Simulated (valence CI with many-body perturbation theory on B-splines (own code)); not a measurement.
Results of a calculation; reference values are marked as such.
Level structure of Bk³²⁺

Method: relativistic CI+MBPT: five valence electrons over a frozen Dirac-Fock core [Kr] 4d10 4f14, a basis of 11 s, 11 p, 10 d, 8 f, 5 g, 2 h functions for each j, with the one-electron correlation potential Σ1 (screened to all orders), the two-electron term Σ2, the three-electron term Σ3, Breit, model QED; selected single and double excitations, second order for the rest, scaled by the run's own slope (own B-spline code, finite nucleus).

The last digits are not significant, and no measured levels were compared; by estimate large intervals hold to a few tenths of a per cent, small ones and those within an open d or f shell to about a per cent. Among the levels kept, up to 260 cm⁻¹ of a level comes from second order outside the variational space, and about a tenth of that is noise between levels of different J, which matters for small intervals. The list stops below the first excitations out of the core.

Levels 1 to 10 of 10, with energies above the lowest level, (5s^2 5p1/2^2 5p3/2) J=3/2. "Leading %" is the weight of the configuration and term that name the level; weights of strongly mixed levels are sums over their largest components and can fall short. In the jj column 3d3/2^4 stands for four electrons in 3d with j = 3/2.

| No. | Configuration | Term | J | E (cm⁻¹) | Leading % | Second component | g | Leading jj |
| --- | --- | --- | --- | --- | --- | --- | --- | --- |
| 1 | 5s²5p³ | ²P° | 3/2 | 0 | 48 | 27 % 5s²5p³ ²D° | 1.352 | 5s^2 5p1/2^2 5p3/2 (99 %) |
| 2 | 5s²5p³ | ⁴S° | 3/2 | 765310 | 55 | 44 % 5s²5p³ ²D° | 1.462 | 5s^2 5p1/2 5p3/2^2 (99 %) |
| 3 | 5s²5p³ | ²D° | 5/2 | 794370 | 99 |  | 1.197 | 5s^2 5p1/2 5p3/2^2 (99 %) |
| 4 | 5s²5p³ | ²P° | 1/2 | 832020 | 99 |  | 0.661 | 5s^2 5p1/2 5p3/2^2 (99 %) |
| 5 | 5s²5p²5d | ²D | 3/2 | 967660 | 40 | 34 % 5s²5p²5d ⁴F | 0.788 | 5s^2 5p1/2^2 5d3/2 (99 %) |
| 6 | 5s²5p²5d | ²D | 5/2 | 1144400 | 32 | 20 % 5s²5p²5d ⁴D | 1.211 | 5s^2 5p1/2^2 5d5/2 (96 %) |
| 7 | 5s5p⁴ | ⁴P | 5/2 | 1393700 | 68 | 27 % 5s5p⁴ ²D | 1.469 | 5s 5p1/2^2 5p3/2^2 (95 %) |
| 8 | 5s5p⁴ | ²S | 1/2 | 1472700 | 61 | 27 % 5s5p⁴ ⁴P | 2.070 | 5s 5p1/2^2 5p3/2^2 (95 %) |
| 9 | 5s5p⁴ | ²P | 3/2 | 1480400 | 45 | 34 % 5s5p⁴ ²D | 1.183 | 5s 5p1/2^2 5p3/2^2 (92 %) |
| 10 | 5s²5p³ | ²P° | 3/2 | 1603100 | 51 | 28 % 5s²5p³ ²D° | 1.314 | 5s^2 5p3/2^3 (99 %) |

The ionisation energy to 5s²5p² ³P0 of the next ion comes out as 1062.8 eV (NIST: 1080 ± 50 eV (theoretical)). All 10 levels together are meant to be complete up to 1688400 cm⁻¹.

A run of the calculation behind this took 2.1 min of wall time on one thread of Arm Neoverse V2. The host was shared, so the time is rough.
